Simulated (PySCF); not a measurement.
**Cm (curium, neutral) across methods**

[Rn] 5f8 6d1 7s1, one real determinant (an excited configuration). All numbers are calculated (PySCF 2.14, scalar relativity by spin-free X2C-1e, in cc-pVDZ-X2C).

```tsv
method	E (hartree)	mean ε 5f α (eV)	mean ε 6d α (eV)	mean ε 5f β (eV)	Σ⟨r²⟩ (bohr²)	⟨S²⟩
r2SCAN	-31227.42	-3.331	-1.538	-0.038	89.97	20.003
PBE0	-31227.54	-5.080	-2.042	-1.493	90.12	20.003
LDA	-31210.43	-3.332	-1.343	-0.057	89.75	20.002
PBE	-31228.46	-3.216	-1.322	-0.057	90.31	20.002
```

(1) Estimate the same row for UHF.

⟨L²⟩ = 18.12 against 30 for a pure H term, so this real determinant mixes terms. Spin-orbit coupling, absent here, splits the open shell strongly.

Results:

(1) E (hartree) = -31218.80364; mean ε 5f α (eV) = -10.215; mean ε 6d α (eV) = -3.828; mean ε 5f β (eV) = -4.969; Σ⟨r²⟩ (bohr²) = 92.32; ⟨S²⟩ = 20.008.
